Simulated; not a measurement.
Question: Coherent X-ray form factor from a spherical all-electron density. Method: scalar-relativistic Kohn-Sham, r2SCAN, spin-unpolarised, spherical densities, finite nucleus; meta-GGA in the generalised Kohn-Sham scheme; Fermi nuclear charge, rms radius of each element as measured or else 0.836 A^(1/3) + 0.57 fm; computed with a radial shooting solver on a logarithmic mesh with Libxc functionals.

sin(theta)/lambda (1/angstrom)  f0 (electrons)
0.05                                    82.124
0.1                                     79.703
0.15                                    76.248
0.2                                     72.320
0.25                                    68.339
0.3                                     64.527
0.4                                     57.645
0.5                                     51.699
0.6                                     46.585
0.8                                     38.483
1                                       32.344
1.25                                    26.275
1.5                                     21.619
2                                       16.052

The species is in the configuration that NIST lists as its ground one. Which atom or ion scatters so?

Answer: The radon ion Rn3+, [Hg] 6p3. Extrapolating in s^2 from the first two rows gives f0(0) = 82.9, near the electron count 83; among species with that count, the fall with angle is slower the higher Z, and the table is that of Z = 86; from so few rows the species is fixed only to a neighbour or two.

The run behind this took 0.16 s (wall time) on one thread (processor not recorded).
